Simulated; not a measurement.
A nudged elastic band was laid between two geometries of C2H11AlN2Si (17 atoms, charge 0, multiplicity 1).

These are results of RKS PBE-D4/STO-3G, not measurements.

```
movable images  : 5
climbing image  : yes
spring          : 5.0 eV/Å²
optimiser       : quadratic models (default)
start path      : through a guess of the saddle point
force threshold : 0.05 eV/Å
iteration limit : 60
end points      : relaxed
```

Initial state:

```xyz
17
Properties=species:S:1:pos:R:3
C -1.637 -1.247 -0.584
Si -0.084 -0.688 0.329
N 0.378 -1.969 1.446
N 1.289 0.037 -0.520
C 1.012 1.489 -0.881
Al 0.114 2.295 0.656
H -1.433 -2.107 -1.244
H -2.042 -0.432 -1.206
H -2.418 -1.548 0.134
H -0.472 0.521 1.143
H 1.407 -1.928 1.676
H 0.221 -2.929 1.038
H 1.589 -0.506 -1.380
H 0.412 1.570 -1.820
H 1.989 1.970 -1.109
H -1.260 2.898 0.455
H 0.916 2.574 1.907
```

Final state:

```xyz
17
Properties=species:S:1:pos:R:3
C -1.641 -1.251 -0.587
Si -0.109 -0.673 0.350
N 0.307 -1.913 1.532
N 1.295 -0.001 -0.492
C 1.051 1.443 -0.909
Al 0.147 2.315 0.588
H -2.049 -0.439 -1.210
H -2.429 -1.567 0.118
H -1.415 -2.104 -1.249
H -0.504 0.571 1.105
H 1.333 -1.874 1.777
H 0.152 -2.885 1.151
H 1.601 -0.578 -1.327
H 0.467 1.501 -1.859
H 2.040 1.898 -1.138
H -1.202 2.956 0.346
H 0.937 2.600 1.845
```

Question: Which bonds break or form, and what moves?

Answer: No bond is made or broken. The dihedral H7–C1–Si2–N4 goes from 67 to -56°. The two ends are copies of one structure, up to a mirror image or an exchange of like atoms.

Question: What energy profile does the band end with?

Answer: The forces met the threshold. The highest image is number 3 of 0 to 6, 0.7 kcal/mol above the ends, which have the same energy within 2 meV. A vibrational analysis at the climbing image gives one clearly imaginary mode, 106i cm⁻¹: a first-order saddle point. Limits of this set-up: minimal basis.

| image | path coordinate (Å) | energy (kcal/mol) | dihedral H7–C1–Si2–N4 (°) |
| --- | --- | --- | --- |
| 0 | 0.00 | 0.0 | 67 |
| 1 | 0.63 | 0.2 | 47 |
| 2 | 1.26 | 0.5 | 26 |
| 3 | 1.88 | 0.7 | 5 |
| 4 | 2.50 | 0.5 | -16 |
| 5 | 3.12 | 0.1 | -36 |
| 6 | 3.74 | 0.0 | -56 |

Question: What is the geometry of the highest image?

Answer: 
```xyz
17
Properties=species:S:1:pos:R:3
C -1.638 -1.239 -0.610
Si -0.111 -0.675 0.354
N 0.283 -1.932 1.528
N 1.306 -0.003 -0.473
C 1.060 1.440 -0.892
Al 0.137 2.313 0.592
H -1.474 -1.168 -1.698
H -2.511 -0.614 -0.362
H -1.893 -2.285 -0.370
H -0.492 0.560 1.128
H 1.296 -1.867 1.819
H 0.185 -2.896 1.107
H 1.609 -0.578 -1.312
H 0.485 1.497 -1.848
H 2.051 1.898 -1.112
H -1.223 2.925 0.335
H 0.911 2.624 1.853
```

Question: What are the harmonic wavenumbers there?

Answer: 106i, 55, 101, 172, 184, 233, 252, 307, 371, 389, 432, 539, 549, 685, 728, 763, 842, 865, 881, 897, 932, 965, 991, 1093, 1100, 1179, 1264, 1270, 1466, 1476, 1648, 1653, 1670, 1783, 2257, 2411, 2458, 3157, 3252, 3273, 3419, 3424, 3482, 3484, 3666 cm⁻¹.

Time of the run: 5.4 min on 1 thread of Arm Neoverse V2, on a shared host, peak memory 0.23 GiB.
